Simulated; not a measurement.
Reactions of CH7N2OSc, SMILES `C[O][Sc]([NH2])[NH2]`.

Program: an electronic-structure code. Geometries: PBE0-D4/def2-TZVP. ΔE: electronic, gas phase. CBS: MP2 limit from def2 TZ/QZ plus the TZ coupled-cluster correction, frozen cores. This one scheme is used for every species. Functionals use def2-TZVPP. Triplets are unrestricted, without spin–orbit coupling. For Sc outer-core shells are correlated without core-valence functions, which leaves a few kJ/mol of doubt a bond. Scalar relativity is left out up to krypton. One conformer a species, not always the lowest.

```tsv
reaction	CCSD(T)/CBS(def2) (kJ/mol)
`C[O][Sc]([NH2])[NH2]` → `[CH2]` (triplet) + `[NH2][Sc]([NH2])[OH]`	?
`C[O][Sc]([NH2])[NH2]` + H₂O → `[NH2][Sc]([NH2])[OH]` + CH₃OH	?
`C[O][Sc]([NH2])[NH2]` + dimethylamine → `C[N](C)[Sc]([NH2])[NH2]` + CH₃OH	81
`C[O][Sc]([NH2])[NH2]` + `B[SiH2]CF` → `[NH2][Sc]([NH2])[F]` + `B[SiH2]COC`	-68
`C[O][Sc]([NH2])[NH2]` + NH₃ → `[NH2][Sc]([NH2])[NH2]` + CH₃OH	86
`C[O][Sc]([NH2])[NH2]` + `C=COC` → `C=C(C)OC` + `[NH2][Sc]([NH2])[OH]`	-73
`C[O][Sc]([NH2])[NH2]` + H₂O → `C[O][Sc]([NH2])[OH]` + NH₃	-75
`C[O][Sc]([NH2])[NH2]` + `[CH3][Al]([OH])[SiH2]F` → `C[O][Sc]([NH2])[OH]` + `[CH3][Al]([NH2])[SiH2]F`	-32
`C[O][Sc]([NH2])[NH2]` + H–F → `[NH2][Sc]([NH2])[F]` + CH₃OH	?
`C[O][Sc]([NH2])[NH2]` + HCl → `[NH2][Sc]([NH2])[Cl]` + CH₃OH	-46
```

(1) Fill in the missing values. (Estimate.)

Largest T1 diagnostic: 0.016, for `C[O][Sc]([NH2])[OH]`.

## Answers

(1) Computed: `C[O][Sc]([NH2])[NH2]` → `[CH2]` (triplet) + `[NH2][Sc]([NH2])[OH]`: +383.5 kJ/mol; `C[O][Sc]([NH2])[NH2]` + H₂O → `[NH2][Sc]([NH2])[OH]` + CH₃OH: +8.8 kJ/mol; `C[O][Sc]([NH2])[NH2]` + H–F → `[NH2][Sc]([NH2])[F]` + CH₃OH: -43.8 kJ/mol.

Wall times of runs on species here (2 to 16 atoms): PBE0-D4/def2-TZVPP single point (20 runs), 0.15 to 7.5 s each on 2 to 4 threads, plus one NVIDIA H100 GPU for 2 of the runs; CCSD(T)/def2-TZVPP single point (20 runs), 0.25 s to 6.8 min each on 2 to 4 threads, plus one NVIDIA H100 GPU for 2 of the runs. They ran on various AMD EPYC and Arm Neoverse processors (where recorded). Some hosts and some GPUs were shared, and the program was a development build.
